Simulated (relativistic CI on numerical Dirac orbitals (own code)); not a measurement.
Bk²⁺ (5f9) in a crystal field

Calculated by Dirac-Coulomb-Breit CI, KLI orbitals optimised for each configuration, a model potential for QED, valence Slater integrals scaled by 0.7, one configuration in a parametric crystal field (own radial code).

Field parameters in Wybourne normalisation. The field is a parameter set, without covalency.

S is read from ⟨S²⟩ = S(S + 1).

Powder χT (cm³ K mol⁻¹) by Van Vleck's formula, with temperature-independent terms:

| Field | 2 K | 5 K | 10 K | 20 K | 50 K | 100 K | 200 K | 300 K |
| --- | --- | --- | --- | --- | --- | --- | --- | --- |
| D3d, B20 = 3620, B40 = -2360, B43 = -2170, B60 = -90, B63 = -670, B66 = 440 cm⁻¹ | 11.3 | 11.4 | 11.7 | 12 | 12.3 | 12.5 | 12.6 | 12.7 |
| D3h, B20 = 130, B40 = -1340, B60 = 0, B66 = 510 cm⁻¹ | 6.82 | 7.85 | 9.19 | 10.6 | 12 | 12.5 | 12.9 | 12.9 |

(1) For D3h, B20 = 130, B40 = -1340, B60 = 0, B66 = 510 cm⁻¹: what effective moment follows at 300 K?

## Answers

(1) μ_eff = √(8χT) = 10.17 μB. The LS value g√(J(J + 1)) of the free ion's 6H°_15/2 level is 10.65 μB. The level holds only 66 % of that term, so intermediate coupling accounts for much of any difference.
